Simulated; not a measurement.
The numbers below are computed, except where a source is named.
Cm, configuration [Rn] 5f7 6d1 7s2.

Level of theory: Dirac Kohn-Sham, revPBE, spin-unpolarised, spherical densities, point nucleus; open shells fill j = l - 1/2 first (a radial shooting solver on a logarithmic mesh with Libxc functionals).

Energy parts (eV):
part                       energy
total                  -853543.16
kinetic                1075030.14
electron-nucleus      -2230434.43
Hartree                 315988.81
exchange-correlation    -14127.68

Orbitals (lengths in bohr, moments of r in powers of bohr; <r^-3> diverges for s and p1/2):
orbital,occ.,eigenvalue (eV),<1/r>,<r^4>,<r^-3>,<r>,small-component weight
1s1/2,2,-128644.5,133.4,1.549e-07,-,0.01278,1.41e-01
2s1/2,2,-24421.72,34.02,0.00002057,-,0.05281,3.36e-02
2p1/2,2,-23569.20,33.86,0.00001163,-,0.04253,3.37e-02
2p3/2,4,-18824.79,23.94,0.00002369,41290,0.05334,2.79e-02
3s1/2,2,-6250.125,12.30,0.0007309,-,0.1378,1.16e-02
3p1/2,2,-5864.811,12.17,0.0006160,-,0.1292,1.15e-02
3p3/2,4,-4759.224,9.546,0.001033,10430,0.1486,9.84e-03
3d3/2,4,-4164.052,9.450,0.0006462,1865,0.1278,9.74e-03
3d5/2,6,-3945.616,8.946,0.0007470,1398,0.1334,9.33e-03
4s1/2,2,-1633.927,5.272,0.01451,-,0.2984,4.28e-03
4p1/2,2,-1458.560,5.152,0.01464,-,0.2961,4.17e-03
4p3/2,4,-1164.136,4.251,0.02326,2820,0.3337,3.52e-03
4d3/2,4,-889.6105,4.075,0.02379,477.3,0.3287,3.30e-03
4d5/2,6,-836.3376,3.898,0.02696,347.8,0.3397,3.15e-03
4f5/2,6,-474.9117,3.647,0.02668,88.17,0.3250,2.81e-03
4f7/2,8,-460.5293,3.580,0.02833,82.04,0.3303,2.75e-03
5s1/2,2,-371.4820,2.368,0.2481,-,0.6137,1.43e-03
5p1/2,2,-301.3596,2.253,0.2925,-,0.6354,1.33e-03
5p3/2,4,-228.1552,1.913,0.4694,697.8,0.7151,1.10e-03
5d3/2,4,-126.1995,1.694,0.7556,99.74,0.7900,8.92e-04
5d5/2,6,-115.2836,1.625,0.8692,71.47,0.8177,8.40e-04
6s1/2,2,-55.2636,0.9954,5.948,-,1.349,3.51e-04
6p1/2,2,-34.6108,0.8814,9.714,-,1.505,2.80e-04
6p3/2,4,-22.8159,0.7335,18.79,105.4,1.762,2.04e-04
5f5/2,6,-6.8730,1.100,7.956,8.944,1.222,4.16e-04
5f7/2,1,-5.4943,1.066,9.756,8.037,1.265,3.95e-04
7s1/2,2,-4.3885,0.3252,454.4,-,3.859,3.87e-05
6d3/2,1,-2.1786,0.4271,299.9,5.444,3.095,6.68e-05
6d5/2,0,-1.6269,0.3900,466.1,3.392,3.405,5.53e-05
7p1/2,0,-1.5366,0.2361,1861,-,5.303,1.90e-05
7p3/2,0,-0.9284,0.1917,4215,5.174,6.502,1.24e-05

The highest occupied level is 6d3/2 at -2.179 eV. For comparison, the ionisation energy in NIST's Atomic Spectra Database is 5.992 eV (measured). In exact Kohn-Sham theory the highest level is minus the ionisation energy, but local and semilocal functionals leave it too shallow, through self-interaction and a potential that decays too fast; potentials with the right tail come closer. Summed over all electrons, <r^2> = 97.65 bohr^2, which gives a Langevin (diamagnetic) susceptibility term of -77.3 x 10^-6 cm^3/mol.

Beside tabulated values, note that spin-unpolarised runs miss the spin-polarisation part of the exchange energy of open shells.

Timing: the calculation behind this took 0.35 s on one thread (processor not recorded).
